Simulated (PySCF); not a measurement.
Method: PBE-D3(BJ)/def2-TZVP // PBE-D3(BJ)/def2-SVP (PySCF). Isolated molecules, 0 K electronic values unless said otherwise. One relaxed conformer stands for a flexible species; it need not be the lowest. 

Reference species: [Zr(OCH3)3(SH)] (neutral, multiplicity 1).

```
Item                                   Result
-------------------------------------  ------
coordination number                         4
charge on the central atom (Mulliken)  1.39 e
```

Changed species: [Zr(OCH3)4] (0 of 4 OCH3 replaced by SH; the reference has 1 of 4 OCH3 replaced by SH).

Q: Give the shifts of the coordination number and charge on the central atom (Mulliken).

A: the coordination number is nearly the same; the charge on the central atom (Mulliken) rises by 0.12 e, to 1.51 e.
